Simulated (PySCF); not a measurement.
Identify the unknown among the candidates.

All candidates are C6H13N.

| technique | computed result |
| --- | --- |
| Dipole | 0.80 D [PBE0/def2-SVPD] |
| Polarisability | 81.1 au [PBE0/def2-SVPD] |
| NMR, other nuclei | isotropic shieldings of nuclei other than C and H, by class: 217 (1 N) ppm [GIAO PBE0/pcSseg-1] |
| Rotational structure | rotational constants A, B, C: 5.688, 1.304, 1.146 GHz [GFN2-xTB] |
| 13C NMR | chemical shifts (computed TMS as zero) by class: 62.1 (1 C), 40.2 (1 C), 23.8 (1 C), 21.5 (1 C), 16.2 (1 C), 14.0 (1 C) ppm [GIAO PBE0/pcSseg-1] |
| Triplet | lowest triplet excitation (Tamm–Dancoff): 5.69 eV [TDA PBE0/def2-SVPD] |
| UV, first state | lowest singlet excitation: 5.92 eV (209 nm, f = 0.005) [TDDFT PBE0/def2-SVPD] |
| 1H NMR | chemical shifts (computed TMS as zero) by class: 3.28 (1 H), 2.59 (3 H), 1.48 (1 H), 1.12 (3 H), 0.67 (1 H), 0.30 (1 H), 0.30 (1 H), 0.17 (1 H), -0.23 (1 H) ppm [GIAO PBE0/pcSseg-1] |
| UV, strongest line | among the 6 lowest singlet transitions: S4 at 6.91 eV (179 nm, f = 0.051) [TDDFT PBE0/def2-SVPD] |

Gas-phase values; electronic properties from PySCF, density fitting. Levels stand in brackets. Isolated species at its GFN2-xTB geometry (one conformer only). NMR classes are plain means over equivalent atoms (diastereotopic ones count apart unless rotation or inversion swaps them), as if these changed places fast.

Task: Which candidate is it?
A. `C1CCCNCC1`
B. `CC(C)(C)[C@@H]1CN1`
C. `CCN1CCCC1`
D. `C=NCC(C)(C)C`
E. `CNC[C@@H]1C[C@H]1C`

Result: E. It is `CNC[C@@H]1C[C@H]1C`. Numbering: `[CH3:1][NH:2][CH2:3][C@@H:4]1[CH2:5][C@H:6]1[CH3:7]`. Its formula, C6H13N, gives 1 degree of unsaturation: 1 ring and 0 π bonds in the structure found. 6 carbons fall into 6 classes; from least to most shielded: chain sp3 carbon bound to nitrogen [C3] (62.1 ppm), N-methyl carbon [C1] (40.2 ppm), three-membered-ring carbon [C4] (23.8 ppm), methyl carbon [C7] (21.5 ppm), three-membered-ring carbon [C6] (16.2 ppm), three-membered-ring carbon [C5] (14.0 ppm). Hydrogen classes from least to most shielded: 1 H on an sp3 carbon bound to nitrogen, C3 (3.28 ppm), 3 H on an N-methyl carbon, C1 (2.59 ppm, a mean of values up to 0.6 ppm apart in this geometry), 1 H on an sp3 carbon bound to nitrogen, C3 (1.48 ppm), 3 H on a methyl carbon, C7 (1.12 ppm, a mean of values up to 1.6 ppm apart in this geometry), 1 H on a three-membered-ring carbon, C6 (0.67 ppm), 1 H on a three-membered-ring carbon, C5 (0.30 ppm), 1 H on a three-membered-ring carbon, C4 (0.30 ppm), 1 H on a three-membered-ring carbon, C5 (0.17 ppm), 1 H on a secondary amine nitrogen, N2 (-0.23 ppm). The other shieldings belong to: 217 ppm, secondary amine nitrogen [N2]. The optimised geometry has point group C1 and is an asymmetric top.

The others, at the same levels:
- `C=NCC(C)(C)C` fails: it has 4 carbon classes against 6; its computed 13C shifts are 155.2 (1 C), 79.3 (1 C), 34.8 (1 C), 29.4 (3 C) ppm, 1H shifts are 7.76 (1 H), 7.34 (1 H), 3.37 (2 H), 0.99 (9 H) ppm and rotational constant A is 4.243 GHz (against 5.688 GHz).
- `CCN1CCCC1` fails: it has 4 carbon classes against 6; its computed 13C shifts are 57.3 (2 C), 53.2 (1 C), 26.2 (2 C), 17.2 (1 C) ppm, 1H shifts are 2.42 (4 H), 2.39 (2 H), 1.82 (4 H), 1.18 (3 H) ppm and smallest rotational constant is 1.482 GHz (against 1.146 GHz).
- `C1CCCNCC1` fails: it has 3 carbon classes against 6; its computed 13C shifts are 56.8 (2 C), 35.5 (2 C), 29.2 (2 C) ppm, 1H shifts are 2.90 (4 H), 1.67 (4 H), 1.57 (4 H), 0.95 (1 H) ppm and rotational constant A is 3.304 GHz (against 5.688 GHz).
- `CC(C)(C)[C@@H]1CN1` fails: it has 4 carbon classes against 6; its computed 13C shifts are 38.9 (1 C), 33.4 (1 C), 27.5 (3 C), 20.9 (1 C) ppm, 1H shifts are 1.70 (1 H), 1.68 (1 H), 1.27 (1 H), 0.92 (9 H), 0.01 (1 H) ppm and rotational constant A is 3.839 GHz (against 5.688 GHz).

Each candidate is one conformer, not necessarily the lowest. Dipoles, sizes and rotational constants follow the conformer. The torsions of the flexible species, by atom-mapped SMILES:
- `[CH3:1][NH:2][CH2:3][C@@H:4]1[CH2:5][C@H:6]1[CH3:7]`: C1–N2–C3–C4 178°, N2–C3–C4–C5 147°
- `[CH2:1]=[N:2][CH2:3][C:4]([CH3:5])([CH3:6])[CH3:7]`: C1–N2–C3–C4 -124°, N2–C3–C4–C5 64°
- `[CH3:1][C:2]([CH3:3])([CH3:4])[C@@H:5]1[CH2:6][NH:7]1`: C1–C2–C5–C6 -88°

The conformers of `CCN1CCCC1` aren't listed.

Cost: 9 timed runs behind this (inputs of 20 atoms) took 24 s to 1.8 min of wall time each (median 49 s), on one thread of Intel Xeon at 2.5 GHz (where recorded). Of these: PBE0/pcSseg-1 NMR shielding (5 runs), 24 to 70 s each; TDDFT PBE0/def2-SVPD, 1.7 min. The times give a sense of scale, and aren't a controlled comparison. Some hosts were shared, so the times are rough.
